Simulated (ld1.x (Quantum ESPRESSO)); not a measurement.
## neptunium (Np): TM semilocal pseudisation with LDA (PZ), scalar-relativistic reference atom.

```
Element                 : neptunium (Np)
Generator               : ld1.x (Quantum ESPRESSO) 7.5
Type                    : norm-conserving Troullier–Martins (semilocal form)
Functional              : LDA (PZ)
Relativity              : scalar-relativistic
Frozen core             : [Xe] 4f14 5d10 6s2
Valence charge          : 13
Reference configuration : 5f4 6p6 6d1 7s1 7p0 (charge +1)
Partial waves           : 6p (bound): rc 2.45 bohr; 6d (bound): rc 3.75 bohr; 5f (bound): rc 1.25 bohr; 7s (bound): rc 3.00 bohr
Local potential         : the s channel
Core correction         : Bessel-smoothed model core inside 0.70 bohr
```

All-electron outer shells of the reference configuration (LDA (PZ), scalar-relativistic, ld1.x):

```csv
shell,level (eV),outermost node (bohr),outermost maximum (bohr)
5d,-110.91,0.42,0.78
6s,-56.43,0.76,1.31
6p,-30.36,0.87,1.58
5f,-10.63,0.43,1.02
7s,-9.73,1.70,3.25
6d,-8.13,1.05,2.32
7p,-5.53,2.14,4.34
```

Results:

```json
{"Cutoffs needed": "140 Ry and 160 Ry (the cutoffs (Ry, on a coarse ladder) from which the occupation-weighted sum of valence levels, in a spherical-Bessel basis at the reference potential, stays within 10 and 1 mRy of its value at 400 Ry)", "Ghost test": "no extra level below or beside the all-electron valence levels (p, d, f, s tested); the semilocal form is local in each channel, so this says nothing of the separable form that plane-wave codes build from it (spherical-Bessel basis up to 400 Ry, 20 bohr box)", "Configuration tests": "1 of 9 tests not solved or not reliable; not counted: 5f4 6p6 6d1 7s0 7p2 (solver errors, printed error -17.4 eV)"}
```

Generation and tests took about 2.3 s on one core of a shared server CPU.
